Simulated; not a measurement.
Program: an electronic-structure code.

input.yaml

```yaml
crystal:
  periodic: [false, false, false]
  atoms:
    - { symbol: Sn, position_ang: [0.178519, -0.034059, 0.407906] }
    - { symbol: H, position_ang: [-0.322526, -0.293571, 2.044169] }
    - { symbol: C, position_ang: [2.345282, 0.040043, 0.301905] }
    - { symbol: H, position_ang: [2.768749, -0.927185, 0.632812] }
    - { symbol: H, position_ang: [2.666048, 0.239759, -0.738046] }
    - { symbol: H, position_ang: [2.723995, 0.845355, 0.959495] }
    - { symbol: H, position_ang: [-0.499287, 1.455994, -0.154409] }
    - { symbol: H, position_ang: [-0.424781, -1.326338, -0.572932] }
basis:
  gaussian: { orbitals: def2-SVP }
hamiltonian:
  xc: pbe
neb:
  order_check: false
  images: 5
  f_tol: 0.05
  max_iterations: 8
  final_atoms:
    - { symbol: Sn, position_ang: [-0.8663947, 0.0871127, 0.3955086] }
    - { symbol: H, position_ang: [1.46654012, -0.26275407, 1.59410196] }
    - { symbol: C, position_ang: [2.23505981, -0.04849251, 0.81805851] }
    - { symbol: H, position_ang: [2.80207263, -0.97719647, 0.62525392] }
    - { symbol: H, position_ang: [1.79311311, 0.30105454, -0.13899225] }
    - { symbol: H, position_ang: [2.89711478, 0.74597042, 1.20892464] }
    - { symbol: H, position_ang: [-0.43209896, 1.34781987, -0.81831942] }
    - { symbol: H, position_ang: [-0.45940778, -1.19351647, -0.80363596] }
  initial_path:
    images:
      - { positions_ang: [[0.178519, -0.034059, 0.407906], [-0.322526, -0.293571, 2.044169], [2.345282, 0.040043, 0.301905], [2.768749, -0.927185, 0.632812], [2.666048, 0.239759, -0.738046], [2.723995, 0.845355, 0.959495], [-0.499287, 1.455994, -0.154409], [-0.424781, -1.326338, -0.572932]] }
      - { positions_ang: [[0.11794218, -0.03105915, 0.27580102], [0.13777447, -0.19723873, 1.90782902], [2.31294974, 0.03423938, 0.42911195], [2.71821966, -0.95669927, 0.60531444], [2.53595085, 0.34398737, -0.58919534], [2.78132939, 0.74835518, 1.1100925], [-0.61915771, 1.42980596, -0.28879442], [-0.54900957, -1.37139273, -0.56925917]] }
      - { positions_ang: [[0.05736536, -0.0280593, 0.14369605], [0.59807493, -0.10090647, 1.77148904], [2.28061747, 0.02843575, 0.5563189], [2.66769033, -0.98621354, 0.57781688], [2.4058537, 0.44821574, -0.44034468], [2.83866378, 0.65135535, 1.26068999], [-0.73902842, 1.40361792, -0.42317984], [-0.67323815, -1.41644746, -0.56558633]] }
      - { positions_ang: [[-0.00321146, -0.02505945, 0.01159107], [1.0583754, -0.0045742, 1.63514906], [2.24828521, 0.02263213, 0.68352585], [2.61716099, -1.01572781, 0.55031932], [2.27575655, 0.55244411, -0.29149403], [2.89599817, 0.55435553, 1.41128749], [-0.85889914, 1.37742988, -0.55756526], [-0.79746672, -1.46150219, -0.5619135]] }
      - { positions_ang: [[-0.29093921, 0.01233127, 0.13956358], [1.19443031, -0.09063416, 1.62146669], [2.24387674, -0.00107609, 0.72837007], [2.6787982, -1.00288403, 0.57529752], [2.1148754, 0.46864759, -0.2406601], [2.89637037, 0.61822716, 1.34383321], [-0.71663241, 1.36755988, -0.64448331], [-0.68478041, -1.37217362, -0.64248765]] }
      - { positions_ang: [[-0.57866695, 0.04972198, 0.26753609], [1.33048521, -0.17669411, 1.60778432], [2.23946828, -0.0247843, 0.77321429], [2.74043542, -0.99004025, 0.60027572], [1.95399426, 0.38485106, -0.18982617], [2.89674258, 0.68209879, 1.27637893], [-0.57436569, 1.35768988, -0.73140137], [-0.5720941, -1.28284504, -0.72306181]] }
      - { positions_ang: [[-0.8663947, 0.0871127, 0.3955086], [1.46654012, -0.26275407, 1.59410196], [2.23505981, -0.04849251, 0.81805851], [2.80207263, -0.97719647, 0.62525392], [1.79311311, 0.30105454, -0.13899225], [2.89711478, 0.74597042, 1.20892464], [-0.43209896, 1.34781987, -0.81831942], [-0.45940778, -1.19351647, -0.80363596]] }
  n_images: 5
```

Run as:

```bash
$ dft run input.yaml --threads 1 --pin off --max-ram 2048MiB --backend cpu --events-out ev --progress --plain --runs-dir out
```

Question: Does this input run?

Answer: The input was rejected before any iteration.

```
Error: YAML parse error: error: line 39 column 3: unknown field `n_images`, expected one of images, spring, climbing, order_check, relax_end_points, f_tol, exx_force_gate, max_iterations, max_displacement, density_extrapolation, optimiser, initial_path, freeze_fraction, magnetization_jump, magnetization_bend, levels_near_fermi, parallel_images, constraints, final_atoms
  --> <input>:39:3
   |
37 |       - { positions_ang: [[-0.57866695, 0.04972198, 0.26753609], [1…
38 |       - { positions_ang: [[-0.8663947, 0.0871127, 0.3955086], [1.46…
39 |   n_images: 5
   |   ^ unknown field `n_images`, expected one of images, spring, climbing, order_check, relax_end_points, f_tol, exx_force_gate, max_iterations, max_displacement, density_extrapolation, optimiser, initial_path, freeze_fraction, magnetization_jump, magnetization_bend, levels_near_fermi, parallel_images, constraints, final_atoms
```

Time and hardware: the PBE/def2-SVP path search behind this (8 atoms in its input) lasted 0.02 s of wall time on one thread of Arm Neoverse V2. The host was shared, and the program was a development build.
